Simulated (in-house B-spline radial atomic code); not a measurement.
## U3+: [Xe] 4f14 5d10 (5f5/2)2 (5f7/2)1 6s2 (6p1/2)1 (6p3/2)4 (7p3/2)1 (an excited or competing configuration)

All numbers are computed (Dirac-Hartree-Fock, average of the jj configuration; Fermi nucleus of rms radius 5.8571 fm) with a B-spline radial code for spherical atoms, not measured.

Screening seen three ways: the hydrogenic charge with the same mean radius, Z_r = [3n² - l(l+1)]/(2<r>), the one with the same energy, Z_e = n√(-2ε), and Slater's rules. Values are occupation-weighted means over j. An effective charge above Z reflects the relativistic contraction of the inner shells.

```csv
shell,electrons,ε (eV),<r> (bohr),Z_r,Z_e,Slater
1s,2,-116470,0.01366,109.82,92.52,91.70
2s,2,-21965,0.05653,106.14,80.36,87.85
2p,6,-18601,0.05262,95.01,73.95,87.85
3s,2,-5651.1,0.147,91.81,61.14,80.75
3p,6,-4689,0.1505,83.08,55.69,80.75
3d,10,-3704.2,0.1384,75.84,49.50,70.85
4s,2,-1507.2,0.3198,75.04,42.10,64.25
4p,6,-1183.5,0.3418,67.30,37.31,64.25
4d,10,-811.95,0.357,58.83,30.90,52.85
4f,14,-436.38,0.3544,50.79,22.65,41.45
5s,2,-371.62,0.672,55.80,26.13,34.35
5p,6,-267.52,0.7496,48.69,22.17,34.35
5d,10,-142.22,0.8851,38.98,16.17,20.85
6s,2,-84.976,1.476,36.58,14.99,12.05
6p,5,-55.553,1.768,29.98,12.12,12.05
5f,3,-37.576,1.334,23.61,8.31,13.30
7p,1,-19.491,4.154,17.45,8.38,5.05
```

The least bound orbital is 7p3/2 at -19.49 eV, and it is also the most diffuse (<r> = 4.154 bohr).

For the 1s electron the small component carries 12.7 % of the norm, the zero-frequency Breit interaction raises the level by 510.8 eV, self-energy by 350 eV, and vacuum polarisation lowers it by 87.19 eV.

The run behind this took 1.8 s on one thread (processor not recorded).
